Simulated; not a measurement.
BH3Se2. Charge 0, multiplicity 1. The bonds changed during the relaxation, so this is another structure than the one it started from.

| atom | x (Å) | y (Å) | z (Å) |
| --- | --- | --- | --- |
| B1 | 0.041 | 0.629 | 0.485 |
| Se2 | -0.724 | -1.166 | 1.083 |
| Se3 | 0.711 | -0.990 | -0.741 |
| H4 | 0.971 | 1.034 | 1.110 |
| H5 | -0.690 | 1.337 | -0.137 |
| H6 | -0.308 | -0.844 | -1.800 |

(1) What are the harmonic wavenumbers in cm⁻¹ at PBE0-D4/def2-TZVP (finite differences of forces, unscaled)? (An estimate is asked.)

(2) Is this a minimum?

(3) Give the ideal-gas thermochemistry at 298.15 K and 1 bar (rigid rotor, harmonic oscillator; point group C1, symmetry number 1).

Answers

(1) Computed: 301, 317, 495, 598, 703, 747, 762, 900, 1145, 2387, 2585, 2698.

(2) Yes, all 12 modes are real.

(3) Zero-point energy 81.6 kJ/mol; H(298) − E = 95.6 kJ/mol; entropy 303.1 J/(mol·K), of which translation 173.0, rotation 109.8, vibration 20.3; G(298) − E = 5.3 kJ/mol.

Wall-clock times of runs on this molecule (6 atoms): PBE0-D4/def2-TZVP relaxation, 16 s; PBE0-D4/def2-TZVP vibrational analysis, 89 s. They ran on 2 threads of Arm Neoverse V2. The hosts were shared, and the program was a development build.
